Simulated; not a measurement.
Reactions of CH7BFNSi, SMILES `NC[SiH2]BF`.

Computed with an electronic-structure code on PBE0-D4/def2-TZVP structures; ΔE is electronic, products minus reactants. CBS: MP2 limit from def2 TZ/QZ plus the TZ coupled-cluster correction, frozen cores. This one scheme is used for every species. Functionals use def2-TZVPP. Each species was taken in one conformer, which may not be the lowest.

```json
{"reaction": "`NC[SiH2]BF` + H–F → `NC[SiH2]F` + `BF`", "HF/CBS(def2) (eV)": "-2.05", "MP2/CBS(def2) (eV)": "-1.77", "ωB97M-V (eV)": "-1.75", "B2PLYP (eV)": "-1.80"}
{"reaction": "`NC[SiH2]BF` + dimethyl ether → `COCBF` + `NC[SiH3]`", "HF/CBS(def2) (eV)": "-0.33", "MP2/CBS(def2) (eV)": "-0.32", "ωB97M-V (eV)": "-0.34", "B2PLYP (eV)": "-0.30"}
{"reaction": "`NC[SiH2]BF` + `OBO` → `OBOBF` + `NC[SiH3]`", "HF/CBS(def2) (eV)": "-1.85", "MP2/CBS(def2) (eV)": "-1.66", "ωB97M-V (eV)": "-1.64", "B2PLYP (eV)": "-1.66"}
{"reaction": "`NC[SiH2]BF` + `OCF` → `FBOCF` + `NC[SiH3]`", "HF/CBS(def2) (eV)": "-1.95", "MP2/CBS(def2) (eV)": "-1.82", "ωB97M-V (eV)": "-1.80", "B2PLYP (eV)": "-1.82"}
{"reaction": "`NC[SiH2]BF` + `N[SiH2]N` → `NCN[SiH2]N` + `FB[SiH3]`", "HF/CBS(def2) (eV)": "0.34", "MP2/CBS(def2) (eV)": "0.44", "ωB97M-V (eV)": "0.40", "B2PLYP (eV)": "0.38"}
{"reaction": "`NC[SiH2]BF` + BH₃ → `B[SiH2]CN` + `BF`", "HF/CBS(def2) (eV)": "-0.10", "MP2/CBS(def2) (eV)": "-0.10", "ωB97M-V (eV)": "-0.09", "B2PLYP (eV)": "-0.10"}
{"reaction": "`NC[SiH2]BF` + `[SiH3]S` → `NC[SiH2]S[SiH3]` + `BF`", "HF/CBS(def2) (eV)": "-0.95", "MP2/CBS(def2) (eV)": "-1.18", "ωB97M-V (eV)": "-1.03", "B2PLYP (eV)": "-0.98"}
{"reaction": "`NC[SiH2]BF` + dimethylamine → `CN(C)BF` + `NC[SiH3]`", "HF/CBS(def2) (eV)": "-1.88", "MP2/CBS(def2) (eV)": "-1.95", "ωB97M-V (eV)": "-1.90", "B2PLYP (eV)": "-1.90"}
{"reaction": "`NC[SiH2]BF` + `NBO` → `NBOCN` + `FB[SiH3]`", "HF/CBS(def2) (eV)": "0.34", "MP2/CBS(def2) (eV)": "0.58", "ωB97M-V (eV)": "0.49", "B2PLYP (eV)": "0.46"}
{"reaction": "`NC[SiH2]BF` + trimethylsilanol → `C[Si](C)(C)OBF` + `NC[SiH3]`", "HF/CBS(def2) (eV)": "-2.15", "MP2/CBS(def2) (eV)": "-2.02", "ωB97M-V (eV)": "-2.01", "B2PLYP (eV)": "-2.00"}
```

(1) Give the CCSD(T)/CBS values in the same order. (An estimate is asked.)

Largest T1 diagnostic: 0.014, for `FB[SiH3]`.

Answers

(1) The program gave: -1.70, -0.28, -1.61, -1.76, 0.41, -0.10, -1.03, -1.87, 0.52, -1.96 eV.

Wall times of runs on species here (2 to 17 atoms): PBE0-D4/def2-TZVPP single point (24 runs), 0.15 to 9 s each on 2 to 4 threads, plus one NVIDIA H100 GPU for 2 of the runs; wB97M-V/def2-TZVPP single point (24 runs), 0.55 to 30 s each on 2 to 4 threads, plus one NVIDIA H100 GPU for 2 of the runs; PBE0-D4/def2-TZVP relaxation (24 runs), 0.76 s to 1.7 min each on 2 to 4 threads, plus one NVIDIA H100 GPU for 3 of the runs; PBE0-D4/def2-TZVP vibrational analysis (18 runs), 1.2 s to 3.7 min each on 2 to 4 threads, plus one NVIDIA H100 GPU for one of the runs. They ran on various AMD EPYC, Arm Neoverse and Intel Xeon processors (where recorded). Some hosts and some GPUs were shared, and the program was a development build.
